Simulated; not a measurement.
Job for the program: U-B3LYP/cc-pV(T+d)Z on BClH2 (SMILES BCl), a point of a bond scan (R = 2.352 Å). Files ending in .json are basis or fitting sets from the Basis Set Exchange.

Input:
```yaml
crystal:
  periodic: [false, false, false]
  atoms:
    - {symbol: B, position_ang: [-0.01674942, -0.39900588, -1.11834023]}
    - {symbol: H, position_ang: [-1.06560248, -0.49000130, -1.66306445]}
    - {symbol: H, position_ang: [1.01635248, -0.68323555, -1.62530308]}
    - {symbol: Cl, position_ang: [0.01642383, 0.39124967, 1.09660100]}
basis:
  gaussian:
    orbitals: cc-pV_T+d_Z.json
hamiltonian:
  xc: {name: B3LYP}
magnetization: {spin_polarized: true, initial_magnetization: 0}
```

The head of its log:

```
WARN dft: RAYON_NUM_THREADS=1 ignored (pool sized by the plan → 1); use --threads N
Functional definition: B3LYP
integrals: 0.02 GiB planned
657 factors; their error is unknown
mean field: 0.28 GiB planned
mean field evaluation 1: about -13231.0218 eV, gradient 9.8e0 eV
mean field evaluation 2: about -13230.6753 eV, gradient 1.3e1 eV
```

Q: Predict the final total energy.

A: -486.2510 hartree.
